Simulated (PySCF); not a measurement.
Isomers of C3H4O2SSi. Method: PySCF, TDDFT B3LYP/def2-SVPD, vertical, gas phase, core orbitals frozen in the response. Geometries: GFN2-xTB; one conformer of each isolated species. Triplets are in the Tamm–Dancoff approximation.

A. `S([SiH2]C=O)C=C=O`
B. `O=C[Si@@H]1CC(=S)O1`
C. `O=C1CS[SiH2]C1=O`
D. `O=CC(=C=S)O[SiH3]`

Lowest singlet levels (six at most, fewer where fewer were computed) with oscillator strengths:

1. 402 nm (f 0.004); 372 nm (f 0.001); 316 nm (f 0.009); 309 nm (f 0.008); 276 nm (f 0.022); 268 nm (f 0.003); T1 2.43 eV
2. 409 nm (f 0.006); 391 nm (f 0.023); 376 nm (f 0.034); 296 nm (f 0.003); 253 nm (f 0.023); 238 nm (f 0.003); T1 2.37 eV
3. 691 nm (f 0.000); 357 nm (f 0.009); 298 nm (f 0.000); 287 nm (f 0.297); 262 nm (f 0.000); 243 nm (f 0.045); T1 1.46 eV
4. 545 nm (f 0.000); 358 nm (f 0.006); 326 nm (f 0.003); 267 nm (f 0.001); 262 nm (f 0.007); 234 nm (f 0.009); T1 1.77 eV

**Question.** Match each spectrum to its molecule.

**Answer.** 1 = A, 2 = B, 3 = D, 4 = C.
- A: S1 at 3.09 eV, HOMO→LUMO (61%), HOMO-1→LUMO (20%); Löwdin shares by element: HOMO oxygen 27% or more, carbon 25% or more, sulfur 16% (atoms not listed hold the other 31%); LUMO carbon 30% or more, oxygen 26% or more, silicon 11%, sulfur 10% (atoms not listed hold the other 22%); HOMO -6.90 and LUMO -2.34 eV.
- B: S1 at 3.03 eV, HOMO-1→LUMO (72%), HOMO-2→LUMO (16%), HOMO→LUMO (9%); Löwdin shares by element: HOMO sulfur 74%, carbon 18% or more, oxygen 4% or more; LUMO carbon 36% or more, oxygen 32% or more, silicon 14%, hydrogen 5% or more; HOMO -6.59 and LUMO -2.89 eV.
- C: S1 at 2.28 eV, HOMO→LUMO (98%); Löwdin shares by element: HOMO oxygen 51%, carbon 13% or more, silicon 9% (atoms not listed hold the other 26%); LUMO carbon 41% or more, oxygen 41% (atoms not listed hold the other 18%); HOMO -6.82 and LUMO -3.05 eV.
- D: S1 at 1.79 eV, HOMO→LUMO (100%); Löwdin shares by element: HOMO carbon 34% or more, sulfur 31%, oxygen 17% or more (atoms not listed hold the other 17%); LUMO carbon 48% or more, sulfur 42%; HOMO -6.61 and LUMO -3.51 eV; point group Cs, 3 of its 6 listed states under f = 0.0005.
A and B have S1 within 0.06 eV of each other; their strongest listed levels stand at 4.49 eV (f 0.022) and 3.30 eV (f 0.034).

Time and hardware: 4 timed runs behind this (TDDFT B3LYP/def2-SVPD; inputs of 11 atoms) needed 65 s to 1.7 min of wall time each, on one thread of Intel Xeon at 2.5 GHz. The hosts were shared with other jobs, which can slow a run.
